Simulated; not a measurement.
All-electron atom: neutral oganesson in [Rn] 5f14 6d10 7s2 7p6 (a chosen configuration; the ground configuration is not known).

Calculated with a radial shooting solver on a logarithmic mesh with Libxc functionals: Dirac Kohn-Sham, PBEsol, spin-unpolarised, spherical densities, finite nucleus; Fermi nuclear charge, rms radius 6.14 fm (estimated from 0.836 A^(1/3) + 0.57 fm).

Energy parts (Ry):
part                        energy
total                 -109659.7865
kinetic                167557.9405
electron-nucleus      -313862.0003
Hartree                 38190.1867
exchange-correlation    -1545.9134

Orbitals (lengths in bohr, moments of r in powers of bohr; <r^-3> diverges for s and p1/2; r(max) is where P^2 peaks; r(90%) holds 90 % of the orbital's charge):
orbital  occ.  eigenvalue (Ry)      <r^2>  <r^-3>    r(max)  r(90%)
1s1/2       2        -16278.83  0.0001159       -  0.004510  0.0171
2s1/2       2        -3399.889   0.001626       -   0.03107  0.0590
2p1/2       2        -3335.266   0.001008       -   0.01922  0.0489
2p3/2       4        -2249.957   0.002154   91110   0.03246  0.0685
3s1/2       2        -923.2633    0.01092       -   0.09049   0.145
3p1/2       2        -887.1129   0.009373       -   0.08145   0.137
3p3/2       4        -622.2201    0.01536   25440    0.1069   0.172
3d3/2       4        -561.0469    0.01116    4628   0.08035   0.152
3d5/2       6        -519.1834    0.01265    2923   0.08635   0.161
4s1/2       2        -271.7179    0.04910       -    0.2010   0.299
4p1/2       2        -252.9547    0.04701       -    0.1945   0.295
4p3/2       4        -176.1197    0.07069    7651    0.2405   0.359
4d3/2       4        -145.9857    0.06642    1376    0.2265   0.354
4d5/2       6        -134.3897    0.07291   834.1    0.2378   0.370
4f5/2       6        -95.01843    0.06125   230.8    0.1928   0.350
4f7/2       8        -91.54764    0.06405   206.5    0.1975   0.357
5s1/2       2        -75.06798     0.1863       -    0.3979   0.574
5p1/2       2        -66.27012     0.1903       -    0.3988   0.583
5p3/2       4        -43.36512     0.2805    2278    0.4832   0.707
5d3/2       4        -30.31202     0.3087   377.5    0.4949   0.750
5d5/2       6        -27.21378     0.3384   223.9    0.5173   0.785
5f5/2       6        -11.54288     0.4237   49.38    0.5417   0.901
5f7/2       8        -10.82278     0.4436   43.50    0.5532   0.922
6s1/2       2        -16.04112     0.7229       -    0.7706    1.13
6p1/2       2        -12.57639     0.7970       -    0.7983    1.19
6p3/2       4         -7.09980      1.243   516.2    0.9831    1.49
6d3/2       4         -2.88087      1.802   64.36     1.118    1.83
6d5/2       6         -2.36865      2.047   36.32     1.180    1.96
7s1/2       2         -1.98594      3.657       -     1.628    2.58
7p1/2       2         -1.07863      4.937       -     1.810    3.04
7p3/2       4         -0.40636      10.07   51.39     2.456    4.42

The highest occupied level is 7p3/2 at -5.529 eV. Summed over all electrons, <r^2> = 98.49 bohr^2, which gives a Langevin (diamagnetic) susceptibility term of -78 x 10^-6 cm^3/mol. The density falls to 0.001 e/bohr^3 at r = 4.85 bohr. The electron density at the nucleus is 6.093e+07 e/bohr^3.

Timing: the run behind this took 0.29 s (wall time) on one thread (processor not recorded).
